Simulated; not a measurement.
A geometry optimisation was started from the structure below. MoF3Cl3, start shape: trigonal prismatic.

```xyz
7

Mo     0.0000     0.0000     0.1252
F      1.5754     0.0000     1.4947
F     -0.7877     1.3644     1.4947
F     -0.7877    -1.3644     1.4947
Cl     1.9114     0.0000    -1.5364
Cl    -0.9557     1.6553    -1.5364
Cl    -0.9557    -1.6553    -1.5364
```
Charge 0, spin multiplicity 1.

Calculation: B3LYP (VWN5)-D3(BJ)/def2-TZVP with def2 ECPs, restricted as run.

After 7 energy evaluations the energy has fallen by 72.4 kcal/mol and the intended bonds are there, in a shape that is trigonal prismatic. The end point (C3v): first-order saddle, 70i cm⁻¹. The lowest imaginary mode moves mainly F2, F3, F4. The symmetry of the start probably held the run here.
Pushed off the saddle, the structure relaxes by a further 10.9 kcal/mol and now the bonds are those of the previous point, in a shape that is octahedral, trans Cl/F, Cl/F, Cl/F (now against before: sorted bond angles differing by up to 45°). The end point (C3v): minimum.

Final distances Mo1–F2 1.853 Å, Mo1–F3 1.853 Å, Mo1–F4 1.853 Å, Mo1–Cl5 2.273 Å, Mo1–Cl6 2.273 Å, Mo1–Cl7 2.273 Å; angles at Mo1 87, 87, 87, 90, 90, 90, 90, 90, 90, 93, 93, 93, 176, 176, 176°.

Another start of this set ends 1.19 kcal/mol lower at this level (octahedral, trans Cl/Cl, Cl/F, F/F; that end against this one: F–Mo–F angles differing by up to 91°; C2v). Bonds are judged by distance (1.2 times the sum of covalent radii, 1.32 for bridging hydrogen, 1.5 where pieces are held stiffly; atoms across a flat four-ring of two O, N, S or halogen bridges, and doubly bridged s-block atoms, are not joined).
